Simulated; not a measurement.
An input meant for fac-[CrF3(NH3)3]- (CrN3F3H9⁻) (charge -1, quintet; with a point charge).

```yaml
crystal:
  periodic: [false, false, false]
  atoms:
    - {symbol: Cr, position_ang: [0.452369, 0.455505, 0.447788]}
    - {symbol: F, position_ang: [0.317645, 0.321906, 2.305591]}
    - {symbol: N, position_ang: [0.478794, 0.480885, -1.655587]}
    - {symbol: H, position_ang: [1.455099, 0.295621, -1.887363]}
    - {symbol: H, position_ang: [0.255621, 1.447049, -1.895911]}
    - {symbol: H, position_ang: [-0.129885, -0.156363, -2.172310]}
    - {symbol: F, position_ang: [2.309083, 0.316126, 0.297312]}
    - {symbol: N, position_ang: [-1.650245, 0.487816, 0.491923]}
    - {symbol: H, position_ang: [-1.882887, 1.460192, 0.288065]}
    - {symbol: H, position_ang: [-1.879356, 0.286415, 1.465575]}
    - {symbol: H, position_ang: [-2.174687, -0.133868, -0.126067]}
    - {symbol: F, position_ang: [0.304683, 2.310904, 0.296287]}
    - {symbol: N, position_ang: [0.496830, -1.647073, 0.497204]}
    - {symbol: H, position_ang: [1.474068, -1.870538, 0.306655]}
    - {symbol: H, position_ang: [-0.111815, -2.178479, -0.127709]}
    - {symbol: H, position_ang: [0.284703, -1.876087, 1.468578]}
basis:
  gaussian: {orbitals: def2-mTZVP, point_charges: [{charge: -1.00, position_ang: [5.079, -0.461, 0.697]}]}
total_charge: -1
magnetization: {spin_polarized: true, initial_magnetization: 4}
hamiltonian: {xc: {name: HF}}
correlation: {method: mp2, frozen_orbitals: {Cr: 9}}
scf: {omitted_lower_state_checks: [starts]}
```

```sh
$ dft run in.yaml --threads 4 --pin off --events-out ev --progress --plain --max-ram 8704MiB
```

Output, abridged:

```
Functional definition: HF
Error: "frozen_orbitals" has no count for F
```

(1) What is wrong with this run?

Answers

(1) Frozen orbitals are typed for one element alone, and the program wants a count for each (the count typed has to fit that element's core, too). The program refused the input.

Timing: the run behind this (16 atoms in its input) lasted 0.05 s of wall time on 4 threads of Arm Neoverse V1. The host was shared, and the program was a development build.
